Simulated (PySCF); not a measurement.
A survey of ²⁹Si NMR shifts

Computed data (PySCF 2.14.0 with density-fitted response routines): geometry: GFN2-xTB, shieldings: GIAO PBE0/pcSseg-1. One computed conformer, averaged over atoms made equivalent by symmetry, fast rotation or ring inversion, no solvent, non-relativistic Hamiltonian.

Shieldings were converted by a linear fit to measured shifts: ²⁹Si: δ = 279.94 − 0.822σ (rms 8.9 ppm, 72 shifts, 25.8 ppm with the 6 outliers that the fit left out vs TMS, solution or neat liquid). A few per cent of atoms miss by over 2 rms, more outside the fitted compound classes.

Give the ²⁹Si shifts of `CCC(F)(F)[SiH2][SiH2]N`, `C[SiH2]SC1(C)CC1`, `O=C1CC(=O)[SiH2]O1`, `C=CCC[Si@@H](N)S`, `[SiH3]CC[SiH2]C[SiH3]`, `CC[Si@H](F)N[SiH2]CF`, `O[Si@H]([SiH3])C[SiH3]`, `C=N[SiH2][C@@H](C)CS`, `O=CCS[SiH2][SiH2][SiH3]`, `C[C@H]([SiH3])[SiH2]C[SiH3]`.

## Answers


| compound | environment | δ (ppm) |
| --- | --- | --- |
| [CH3:1][CH2:2][C:3]([F:4])([F:5])[SiH2:6][SiH2:7][NH2:8] | Si7: silicon bonded to N, Si, 2 H | -55.0 |
| [CH3:1][CH2:2][C:3]([F:4])([F:5])[SiH2:6][SiH2:7][NH2:8] | Si6: silicon bonded to C, Si, 2 H | -66.8 |
| C[SiH2]SC1(C)CC1 | silicon bonded to C, S, 2 H | -33.4 |
| O=C1CC(=O)[SiH2]O1 | silicon bonded to C, O, 2 H, in a 5-membered ring | -37.4 |
| C=CCC[Si@@H](N)S | silicon bonded to C, N, S, H | -9.7 |
| [SiH3:1][CH2:2][CH2:3][SiH2:4][CH2:5][SiH3:6] | Si4: silicon bonded to 2 C, 2 H | -33.6 |
| [SiH3:1][CH2:2][CH2:3][SiH2:4][CH2:5][SiH3:6] | Si1: silicon bonded to C, 3 H | -61.9 |
| [SiH3:1][CH2:2][CH2:3][SiH2:4][CH2:5][SiH3:6] | Si6: silicon bonded to C, 3 H | -68.6 |
| [CH3:1][CH2:2][Si@H:3]([F:4])[NH:5][SiH2:6][CH2:7][F:8] | Si3: silicon bonded to C, F, N, H | -3.3 |
| [CH3:1][CH2:2][Si@H:3]([F:4])[NH:5][SiH2:6][CH2:7][F:8] | Si6: silicon bonded to C, N, 2 H | -42.2 |
| [OH:1][Si@H:2]([SiH3:3])[CH2:4][SiH3:5] | Si2: silicon bonded to C, O, Si, H | -7.6 |
| [OH:1][Si@H:2]([SiH3:3])[CH2:4][SiH3:5] | Si5: silicon bonded to C, 3 H | -73.4 |
| [OH:1][Si@H:2]([SiH3:3])[CH2:4][SiH3:5] | Si3: silicon bonded to Si, 3 H | -105.9 |
| C=N[SiH2][C@@H](C)CS | silicon bonded to C, N, 2 H | -31.6 |
| [O:1]=[CH:2][CH2:3][S:4][SiH2:5][SiH2:6][SiH3:7] | Si5: silicon bonded to S, Si, 2 H | -43.8 |
| [O:1]=[CH:2][CH2:3][S:4][SiH2:5][SiH2:6][SiH3:7] | Si7: silicon bonded to Si, 3 H | -104.1 |
| [O:1]=[CH:2][CH2:3][S:4][SiH2:5][SiH2:6][SiH3:7] | Si6: silicon bonded to 2 Si, 2 H | -112.4 |
| [CH3:1][C@H:2]([SiH3:3])[SiH2:4][CH2:5][SiH3:6] | Si4: silicon bonded to 2 C, 2 H | -31.8 |
| [CH3:1][C@H:2]([SiH3:3])[SiH2:4][CH2:5][SiH3:6] | Si3: silicon bonded to C, 3 H | -61.3 |
| [CH3:1][C@H:2]([SiH3:3])[SiH2:4][CH2:5][SiH3:6] | Si6: silicon bonded to C, 3 H | -68.7 |

Timing: 10 timed runs behind this (PBE0/pcSseg-1 NMR shielding; inputs of 11 to 20 atoms) took 27 to 83 s of wall time each (median 56 s), on one thread of various Arm Neoverse processors. The hosts were shared, so the times are rough.
